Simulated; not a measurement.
The praseodymium ion Pr46+, configuration [Ne] 3s2 3p0.5 4s0.5 (fractional occupations, a model configuration). All-electron calculation, scalar-relativistic Kohn-Sham, PBE, spin-polarised, spherical densities, finite nucleus; open shells are filled with parallel spins first (spin-orbit coupling, left out, can overturn this in heavy ions); Fermi nuclear charge, rms radius 4.8919 fm. Program: a radial shooting solver on a logarithmic mesh with Libxc functionals.

Local quantities along the radius. ELF = 1/(1 + alpha^2) is the electron localisation function; alpha = (tau - tau_W)/tau_unif compares the Pauli kinetic energy density with that of the uniform gas (summed over spins); -r V(r) is the screened charge that the Kohn-Sham potential of spin up presents (atomic units); r v_xc is r times the local exchange-correlation potential of spin up (hartree bohr). tau is taken from the large components.

r (bohr)    ELF    alpha  -r V(r)    r v_xc
0.001208  1.000  0.01968    58.80   -0.1187
0.001523  1.000  0.02020    58.73   -0.1319
0.001936  1.000  0.02121    58.65   -0.1500
0.002442  0.999  0.02279    58.54   -0.1720
0.003104  0.999  0.02531    58.40   -0.1999
0.003914  0.999  0.02901    58.23   -0.2320
0.004936  0.999  0.03468    58.02   -0.2691
0.006275  0.998  0.04400    57.75   -0.3122
0.007914  0.997  0.05897    57.42   -0.3573
0.01006   0.993  0.08638    57.02   -0.4050
0.01269   0.982   0.1367    56.55   -0.4486
0.016     0.946   0.2387    55.99   -0.4853
0.02034   0.822   0.4653    55.32   -0.5120
0.02565   0.553   0.8996    54.57   -0.5268
0.03261   0.320    1.458    53.70   -0.5363
0.04113   0.321    1.456    52.78   -0.5772
0.05186   0.537   0.9281    51.85   -0.6915
0.06593   0.776   0.5365    50.86   -0.8113
0.08315   0.858   0.4069    49.92   -0.8662
0.1057    0.796   0.5064    49.02   -0.8279
0.1333    0.400    1.226    48.28   -0.7265
0.1681    0.130    2.587    47.70   -0.6422
0.2137    0.370    1.306    47.37   -0.7355
0.2695    0.607   0.8051    47.03   -0.6901
0.3426    0.127    2.616    46.76   -0.5984
0.4321    0.118    2.732    46.62   -0.5513
0.5449    0.671   0.6999    46.46   -0.4424
0.6927    0.958   0.2081    46.45   -0.4524
0.8736    0.987   0.1128    46.27   -0.2738
1.111     0.988   0.1107    46.09  -0.08477

On this mesh the ELF has minima near r = 0.036, 0.17, 0.38 bohr, which separate the shells, and maxima near 0.083 (0.86), 0.27 (0.61).

The run behind this took 0.12 s on one thread (processor not recorded).
